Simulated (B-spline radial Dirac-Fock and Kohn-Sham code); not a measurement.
# Electron momentum distribution of Db: Compton profiles

System: the free dubnium atom, configuration [Rn] 5f14 6d3 7s1 7p1 (an excited configuration).

Calculated with an atomic code on a B-spline grid, using the impulse approximation on Dirac-Fock densities. pz is in atomic units of momentum; subshell profiles are per electron, for a selection of subshells; open shells are spread over both j values by their weights.

```
  pz  J total   J 3p1/2   J 5f5/2   J 6s1/2   J 7p3/2
   0    12.89    0.0275     0.117     0.420      1.43
 0.1    12.75    0.0275     0.117     0.416      1.41
0.14    12.61    0.0275     0.117     0.412      1.36
 0.2    12.29    0.0275     0.117     0.404      1.20
0.29    11.64    0.0275     0.117     0.388     0.838
0.41    10.80    0.0275     0.117     0.359     0.390
0.59    9.917    0.0275     0.116     0.304    0.0847
0.83    9.093    0.0275     0.116     0.224    0.0166
 1.2    7.876    0.0275     0.116     0.120    0.0136
 1.7    6.559    0.0275     0.113    0.0503   0.00612
 2.4    5.505    0.0275     0.101    0.0364   0.00113
 3.4    4.362    0.0274    0.0723    0.0274  0.000681
 4.9    2.871    0.0271    0.0323   0.00691  0.000286
   7    1.890    0.0261   0.00725   0.00452  7.27e-05
 9.9    1.288    0.0231   0.00198   0.00147  4.87e-05
  14   0.7516    0.0167   0.00171  0.000613  9.38e-06
  20   0.3868   0.00751  0.000670  0.000227  6.75e-06
  29   0.1734   0.00168  0.000105  5.86e-05  1.14e-06
  41  0.07454  0.000951  9.72e-06  3.36e-05    < 1e-6
  58  0.02947  0.000750    < 1e-6  4.69e-06    < 1e-6
  83  0.01123  0.000304    < 1e-6  1.73e-06    < 1e-6
```

J(0) = 12.89. The 6p3/2 subshell gives the largest part, 11 %.

Mean momentum ⟨p⟩ by subshell (a.u.): 1s1/2 148, 2s1/2 52.3, 2p1/2 67.0, 2p3/2 48.4, 3s1/2 25.1, 3p1/2 29.8, 3p3/2 24.2, 3d3/2 29.1, 3d5/2 27.6, 4s1/2 13.5, 4p1/2 15.2, 4p3/2 13.0, 4d3/2 14.7, 4d5/2 14.1, 4f5/2 15.7, 4f7/2 15.5, 5s1/2 7.10, 5p1/2 7.69, 5p3/2 6.60, 5d3/2 6.86, 5d5/2 6.56, 5f5/2 5.83, 5f7/2 5.66, 6s1/2 3.07, 6p1/2 3.14, 6p3/2 2.46, 6d3/2 1.77, 6d5/2 1.63, 7s1/2 0.831, 7p1/2 0.649, 7p3/2 0.505.
